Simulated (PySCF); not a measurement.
## [Dy(CO3)]+ at several levels of theory

Computed with PySCF 2.14.0 (density fitting, no spin-orbit coupling) at the geometry relaxed with B3LYP:

```xyz
5
[Dy(CO3)]+ (singlet in the valence; each metal's 4f electrons, 9 of them, lie in its core potential, out of spins and levels)
Dy    0.0000    0.0000   -0.4114
O     1.1063    0.0000    1.2756
O    -1.1063    0.0000    1.2756
C     0.0000    0.0000    2.1202
O     0.0000    0.0000    3.2955
```

```tsv
level	basis	state	HOMO (eV)	gap (eV)	charge on Dy1 (e)	population of f-type functions on Dy1 (polarisation alone where 4f lies in the core)	dipole about the centre of mass (D)	largest force component (eV/Å)
B3LYP	Dy lcecp-1-SVP with ECP55, O def2-SVP, C def2-SVP	singlet	-12.30	3.60	1.44	0.07	10.31	0.02
M06-L	the same	singlet	-11.25	3.15	1.55	0.06	10.54	0.47
B3LYP	Dy lcecp-1-TZVP with ECP55, O def2-TZVP, C def2-TZVP	singlet	-12.30	3.63	1.72	0.06	10.62	0.24
```

In the lcecp rows the 4f levels are missing from HOMO and gap, and the state counts the valence alone.

Charges are Mulliken's, which hang on the basis. The relaxation used the grid (50, 194), these runs (75, 302) or, all-electron (x2c bases, spin-free X2C Hamiltonian), (99, 590).

Q: A further run in the first row's basis gives HOMO (eV) -11.06, gap (eV) 2.28, charge on Dy1 (e) 1.41, population of f-type functions on Dy1 (polarisation alone where 4f lies in the core) 0.06, dipole about the centre of mass (D) 9.84, largest force component (eV/Å) 0.91. Which level was it?
A. TPSS
B. TPSSh
C. CAM-B3LYP

A: A. The others give HOMO -11.68 eV (TPSSh); -13.94 eV (CAM-B3LYP).

In the first row's basis the gap widens with exact exchange: 2.3 to 3.1 eV for TPSS, M06-L (none); 3.2 to 3.6 eV for TPSSh, B3LYP (a fixed share); 6.3 eV for CAM-B3LYP (rising or full at long range).

An lcecp potential fixes the number of 4f electrons, so in runs with it no electron can move into or out of that shell.

Cost: 6 timed runs behind this (inputs of 5 atoms) needed 4.5 to 11 s of wall time each (median 5.3 s), on 2 threads of Arm Neoverse V1. The hosts were shared with other jobs, which can slow a run.
